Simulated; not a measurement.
# Nudged elastic band run: CH$_{3}$AlFO, charge -1

The input (input.yaml):

```yaml
crystal:
  periodic: [false, false, false]
  atoms:
    - { symbol: C, position_ang: [-0.268436, 0.832147, -0.245818] }
    - { symbol: Al, position_ang: [0.403967, -0.986543, 0.363042] }
    - { symbol: O, position_ang: [1.658144, -1.338577, 1.393715] }
    - { symbol: F, position_ang: [-0.619413, -2.144734, -0.430092] }
    - { symbol: H, position_ang: [-1.143917, 0.778063, -0.931671] }
    - { symbol: H, position_ang: [-0.564026, 1.461941, 0.624563] }
    - { symbol: H, position_ang: [0.533681, 1.397693, -0.773739] }
total_charge: -1
basis:
  gaussian: { orbitals: def2-SVP }
hamiltonian:
  xc: revpbe
neb:
  order_check: false
  images: 7
  f_tol: 0.05
  max_iterations: 60
  initial_path: idpp
  final_atoms:
    - { symbol: C, position_ang: [-0.26047122, 0.83584946, -0.23319376] }
    - { symbol: Al, position_ang: [0.42233834, -0.97297436, 0.38219307] }
    - { symbol: O, position_ang: [1.61289163, -1.35140408, 1.47687592] }
    - { symbol: F, position_ang: [-0.54034965, -2.10717164, -0.51515379] }
    - { symbol: H, position_ang: [0.25378882, 1.69055702, 0.25866279] }
    - { symbol: H, position_ang: [-0.13570219, 0.9607476, -1.33431695] }
    - { symbol: H, position_ang: [-1.35249573, 0.94438599, -0.03506729] }
```

Command:

```bash
$ dft run input.yaml --threads 1 --pin off --max-ram 2048MiB --backend cpu --events-out ev --progress --plain --runs-dir out
```

Output, in part (warnings, iteration lines, the closing report on the highest movable image, with atoms numbered from 0):

```
NEB end point (image 0): max|allowed force component| = 1.398e-3 eV/Å (the criterion of neb.relax_end_points is 1.000e-2)
NEB end point (image 8): max|allowed force component| = 1.999e-3 eV/Å (the criterion of neb.relax_end_points is 1.000e-2)
NEB iter   1: max|band force component| = 4.693e-1 eV/Å  barrier→ = 0.0349 eV  barrier← = 0.0484 eV  CI = image 5  Δτ_max = 0.0844 Å  (246 SCF iters)
NEB iter   2: max|band force component| = 2.385e-1 eV/Å  barrier→ = 0.0092 eV  barrier← = 0.0226 eV  CI = image 5  Δτ_max = 0.1430 Å  (199 SCF iters)
NEB iter   3: max|band force component| = 3.291e-1 eV/Å  barrier→ = 0.0202 eV  barrier← = 0.0337 eV  CI = image 5  Δτ_max = 0.0688 Å  (205 SCF iters)
NEB iter   4: max|band force component| = 1.147e-1 eV/Å  barrier→ = 0.0007 eV  barrier← = 0.0142 eV  CI = image 5  Δτ_max = 0.0145 Å  (198 SCF iters)
NEB iter   5: max|band force component| = 8.188e-2 eV/Å  barrier→ = 0.0001 eV  barrier← = 0.0135 eV  CI = image 5  Δτ_max = 0.0072 Å  (201 SCF iters)
NEB iter   6: max|band force component| = 4.752e-2 eV/Å  barrier→ = -0.0002 eV  barrier← = 0.0132 eV  CI = image 5  Δτ_max = 0.0000 Å  (386 SCF iters)
Total energy: -12440.20468643 eV, -457.1690899528 hartree
Atom 0 at    -0.385798     0.795560    -0.214230 Å, force     0.007840     0.005766     0.008267 eV/Å
Atom 1 at     0.472578    -0.951603     0.366545 Å, force     0.027316    -0.047384    -0.010672 eV/Å
Atom 2 at     0.769394    -1.514777     1.901293 Å, force    -0.010110     0.021917    -0.002724 eV/Å
Atom 3 at     0.850686    -1.792060    -1.107620 Å, force    -0.014270     0.021347     0.011068 eV/Å
Atom 4 at    -1.453954     0.834090     0.101400 Å, force    -0.006989    -0.000400    -0.003664 eV/Å
Atom 5 at     0.107376     1.670440     0.267860 Å, force    -0.002516    -0.003332    -0.000057 eV/Å
Atom 6 at    -0.360282     0.958341    -1.315247 Å, force    -0.001272     0.002086    -0.002218 eV/Å
Dipole moment:    -0.241061     0.469101    -0.628329 e Å
```

It converged. The highest image is an end point: on this band no image between the ends rises above it. Between wells the path still climbs a hump at image 5, 0.01 eV above the well before it. Limits of this set-up: an anion without diffuse functions, the dipole of an ion depends on the origin.

Final band (atoms are numbered from 1 in the order of the input):

```tsv
image	path coordinate (Å)	energy (eV)	dihedral H7–C1–Al2–F4 (°)
0	0.00	0.000	-120
1	0.54	-0.005	-96
2	1.07	-0.012	-73
3	1.61	-0.013	-50
4	2.14	-0.006	-28
5	2.68	0.000	-6
6	3.20	-0.002	15
7	3.73	-0.009	36
8	4.25	-0.013	58
```

The run took 85 s on 1 CPU thread of a shared host.
